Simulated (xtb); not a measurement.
(1E)-1-chloro-1-fluorobuta-1,3-diene (C4H4ClF), SMILES C=C/C=C(/Cl)F. All values are semi-empirical tight-binding results from xtb (GFN2-xTB unless named), good for trends rather than for accurate numbers. Coordinates come from a GFN2-xTB optimisation. Other conformers were not sampled.

Optimised geometry:

Bonds (Å): C1–C2 1.329, C1–H7 1.077, C1–H8 1.076, C2–C3 1.445, C2–H9 1.081, C3–C4 1.332, C3–H10 1.078, C4–F5 1.340, C4–Cl6 1.715. Angles (°): C2–C1–H7 121.6, C2–C1–H8 121.7, H7–C1–H8 116.7, C1–C2–C3 123.0, C1–C2–H9 120.7, C3–C2–H9 116.3, C2–C3–C4 123.6, C2–C3–H10 118.1, C4–C3–H10 118.3, C3–C4–F5 122.5, C3–C4–Cl6 125.3, F5–C4–Cl6 112.2.
Charge 0, spin multiplicity 1.

### Question
Estimate the properties. (An estimate is asked for; the answer gives what the named calculation found.)

### Answer

```json
{
  "point_group_as_xtb_finds_it": "Cs",
  "orbital_gap": "3.45 eV",
  "dipole_moment": "2.02 D",
  "zero_point_energy": "41.6 kcal/mol",
  "G − E(el) at 298.15 K (modified RRHO)": "22.2 kcal/mol",
  "static polarisability (D4 model)": "63.3 bohr³",
  "solvation energy, GFN2-xTB/ALPB(water)": "-1.6 kcal/mol",
  "solvation energy, GFN2-xTB/ALPB(methanol)": "-4.8 kcal/mol"
}
```

Computed atomic charges and the Wiberg bond orders between heavy atoms:
charges (e) C1 -0.08, C2 -0.02, C3 -0.06, C4 0.23, F5 -0.19, Cl6 -0.13, H7 0.05, H8 0.05, H9 0.06, H10 0.08. Bond orders C1–C2 1.87, C2–C3 1.12, C3–C4 1.72, C4–F5 0.99, C4–Cl6 1.00.
